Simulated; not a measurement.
N-dimethylsilylethanamine (C4H13NSi), SMILES C(C)N[SiH](C)C.

The structure is a stationary point at PBE0-D3(BJ)/def2-SVP. One conformer was computed; it need not be the lowest.

Two levels are set side by side: PBE/def2-SVPD and PBE0/def2-SVPD. Energy differences of separate SCF runs at the same geometry; the states with an electron removed or added have multiplicity 2 and 2. Differences are taken from unrounded values.

```tsv
quantity	PBE0	PBE	PBE minus PBE0
vertical ionisation energy (eV)	8.30	8.10	-0.20
vertical singlet–triplet gap (eV)	5.56	5.25	-0.31
```
